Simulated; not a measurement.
```yaml
crystal:
  periodic: [false, false, false]
  atoms:
    - {symbol: K, position_ang: [-1.584377, -1.683199, 0.118583]}
    - {symbol: K, position_ang: [1.585671, 1.681955, -0.118930]}
    - {symbol: F, position_ang: [0.121187, -0.045929, 0.966563]}
    - {symbol: F, position_ang: [-0.122472, 0.047163, -0.966216]}
basis:
  gaussian: {orbitals: def2-TZVP, initial_orbitals: start.molden}
total_charge: 1
magnetization: {spin_polarized: true, initial_magnetization: 1}
hamiltonian: {xc: {name: LC-wPBE, parameters: {omega: 0.15}}}
scf: {omitted_lower_state_checks: [starts]}
output: {orbitals: {seedname: orbitals}}
```

The file start.molden holds the orbitals of an earlier run on this structure, at another level or in another basis.

```sh
$ dft run in.yaml --threads 2 --pin off --events-out ev --progress --plain --max-ram 4352MiB
```

Output, abridged:

```
Error: YAML parse error: error: line 12 column 19: hamiltonian.xc: the parameter omega has a unit: it is given as 0.15/bohr or 0.15/angstrom
10 | total_charge: 1
11 | magnetization: {spin_polarized: true, initial_magnetization: 1}
12 | hamiltonian: {xc: {name: LC-wPBE, parameters: {omega: 0.15}}}
13 | scf: {omitted_lower_state_checks: [starts]}
14 | output: {orbitals: {seedname: orbitals}}
```

(1) Can the result of this run be used?

## Answers

(1) No. The input was rejected before any iteration. The range parameter needs its unit, as in omega: 0.15/bohr.

Cost: the calculation behind this (4 atoms in its input) lasted 0.05 s of wall time on 2 threads of Arm Neoverse V1. The host was shared, and the program was a development build.
